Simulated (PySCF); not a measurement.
## Distorted geometries of No(NC)2

No(NC)2 (singlet). PySCF 2.14.0, RKS PBE0, No Stuttgart RSC 1997 with ECP60, N def2-SVP, C def2-SVP; non-relativistic Hamiltonian with scalar-relativistic core potentials where named; density fitting; no spin-orbit coupling. Relaxed geometry:

```xyz
5

No    1.0218   -0.0547    0.0000
N    -0.1512    0.0081    1.8912
C    -0.6351    0.0340    2.9688
N    -0.1512    0.0081   -1.8912
C    -0.6351    0.0340   -2.9688
```

Problem. Order these distorted geometries by energy above the relaxed one, lowest first.
A.
```xyz
5

No    0.9389   -0.1008    0.0104
N    -0.1958    0.0773    1.9318
C    -0.7694   -0.0621    2.9972
N     0.0340    0.0319   -1.9915
C    -0.5587    0.0832   -2.9479
```
B.
```xyz
5

No    1.2233   -0.0699    0.0950
N    -0.0739    0.0078    1.9513
C    -0.5588    0.0265    2.8737
N    -0.2454    0.1422   -1.8473
C    -0.8961   -0.0771   -3.0726
```
C.
```xyz
5

No    0.9847   -0.0030   -0.1179
N    -0.1751   -0.0317    1.9433
C    -0.6416    0.0662    2.9795
N    -0.1735   -0.0280   -1.8535
C    -0.5455    0.0259   -2.9513
```

Solution. A (0.30 eV), C (0.35 eV), B (3.51 eV).

Problem. Which forces (eV/Å) act in the one that lies 0.30 eV up?

Solution. 
```
No   0.46 -0.05  0.49
N   -1.81 -0.44  3.03
C    1.71  0.44 -3.12
N    3.43 -0.28  5.90
C   -3.79  0.33 -6.30
```
Forces carry noise of the integration grid, about 0.01 to 0.03 eV/Å.

No frequency check is given that shows the relaxed geometry to be a minimum, and it was reached by following one of several unstable modes of a saddle point.

Cost: 5 timed runs behind this (inputs of 5 atoms) took 5.6 s to 2.1 min of wall time each (median 6 s), on 4 threads of Intel Xeon Platinum 8488C (Sapphire Rapids). The hosts were shared with other jobs, which can slow a run.
